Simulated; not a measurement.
C₂H₅Si, charge +1, singlet, geometry from GFN2-xTB (a state made from the parent by changing its charge); CAM-B3LYP/pcseg-2 run with an electronic-structure code.

Input for the program:
Input:
```yaml
crystal:
  periodic: [false, false, false]
  atoms:
    - {symbol: C, position_ang: [1.81682195, -0.10454548, 0.18698269]}
    - {symbol: Si, position_ang: [0.09157273, -0.00740598, 0.00564795]}
    - {symbol: C, position_ang: [-1.75334357, 0.10492097, -0.17445794]}
    - {symbol: H, position_ang: [2.28077069, -0.81557719, 0.85973539]}
    - {symbol: H, position_ang: [2.48707962, 0.52866294, -0.38161051]}
    - {symbol: H, position_ang: [-2.06899649, 1.14429443, -0.33153157]}
    - {symbol: H, position_ang: [-2.10498145, -0.49009214, -1.02813856]}
    - {symbol: H, position_ang: [-2.25676100, -0.26585735, 0.72732560]}
basis:
  gaussian:
    orbitals: pcseg-2
hamiltonian:
  xc: cam_b3lyp
total_charge: 1
```

### Question
Write the output that the program gives for this input, abridged.

### Answer

```
Functional definition: CAM-B3LYP
863 factors; their error is unknown
233 factors; integrals over basis functions are off by at most 1.4e-5 eV
mean field evaluation 1: about -10006.1844 eV, gradient 8.5e1 eV
mean field evaluation 2: about -9995.2135 eV, gradient 9.4e1 eV
mean field evaluation 4: about -10022.5804 eV, gradient 7.8e0 eV
mean field evaluation 8: about -10022.7318 eV, gradient 2.5e-1 eV
mean field evaluation 16: about -10022.7362 eV, gradient 2.8e-5 eV
mean field -10022.73619516 eV, -368.3287615175 hartree, gradient 2.8e-5 eV, S^2 0.000000; 0 other end points of the search recorded, 0 dependent functions left out
reference -10022.73631759 eV, -368.3287660166 hartree; 15, 15 occupied and 149, 149 virtual orbitals, 863 factors
Total energy: -10022.73631759 eV, -368.3287660166 hartree
```
